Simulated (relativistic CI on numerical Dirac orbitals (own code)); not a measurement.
# Sensitivity of the levels of Rf²³⁺ to α and to the nuclear radius

Computed by Dirac-Coulomb-Breit CI, separate exchange-only KLI orbitals for each configuration, derivatives by finite differences, unscaled Slater integrals, QED left out (own radial code, finite nucleus).

Configurations in the expansion (outside the closed core [Xe] 4f14 5d10): 5f.6s2, 5f3, 5f2.6s, 5f.6s.6p, 6s2.6p, 5f2.6p, 5f.6s.6d, 5f.6p2, 6p3. Double excitations out of closed p, d and f shells are left out; levels of such configurations are missing from the list, as are those of other unlisted configurations, and high levels can miss mixing partners.

With x = (α/α₀)² − 1 an excitation energy changes as ω = ω₀ + qx; K = 2q/ω₀ is the relative enhancement. Terms are leading LS components, so labels can repeat. The field-shift factor is F = δν/δ⟨r²⟩ for the transition from the lowest level.

Lowest level 5f.6s2 2F°_5/2.

```tsv
Level	ω₀ (cm⁻¹)	q (cm⁻¹)	K	F (GHz/fm²)
5f.6s2 2F°_7/2	37435.7	30840	1.65	17.4
5f2.6s 4H_7/2	54393.5	855400	31.5	-4220
5f2.6s 4H_9/2	62534.7	860600	27.5	-4240
5f2.6s 4F_3/2	68775.5	856200	24.9	-4220
5f2.6s 4F_5/2	75179.8	859700	22.9	-4230
5f2.6s 4H_11/2	91532.9	887100	19.4	-4200
5f2.6s 4H_9/2	95658.7	885000	18.5	-4220
5f2.6s 4F_7/2	97187.9	883800	18.2	-4200
5f2.6s 2H_9/2	105031.2	893000	17	-4250
5f2.6s 2F_5/2	107910.8	887300	16.4	-4240
5f2.6s 2G_7/2	108978.9	890700	16.3	-4230
5f2.6s 4P_1/2	111058.3	862800	15.5	-4220
5f2.6s 4H_13/2	112733.4	898200	15.9	-4200
5f2.6s 4P_5/2	124331.6	889300	14.3	-4230
5f2.6s 4P_3/2	124683.5	884600	14.2	-4210
5f2.6s 2I_11/2	126074.2	897800	14.2	-4240
5f3 4I°_9/2	131012.7	1.716e+06	26.2	-8500
5f2.6s 4P_3/2	134414.4	891300	13.3	-4220
5f2.6s 2G_9/2	137835.2	916700	13.3	-4200
5f2.6s 2I_13/2	144715.8	905000	12.5	-4210
5f2.6s 2P_1/2	146102.4	894200	12.2	-4260
5f2.6s 2F_7/2	149335.0	924800	12.4	-4240
5f2.6s 2I_11/2	151223.3	918800	12.2	-4230
```

At this charge transitions that keep the count of f electrons are usually good to a few per cent. Terms inside the open d or f shell come out 10 to 20 % too wide with unscaled integrals. Levels that differ in their count of f electrons can be misplaced by several ten thousand cm⁻¹, since the correlation energy of f electrons is missing or only estimated; rates across such gaps can be off by orders of magnitude.
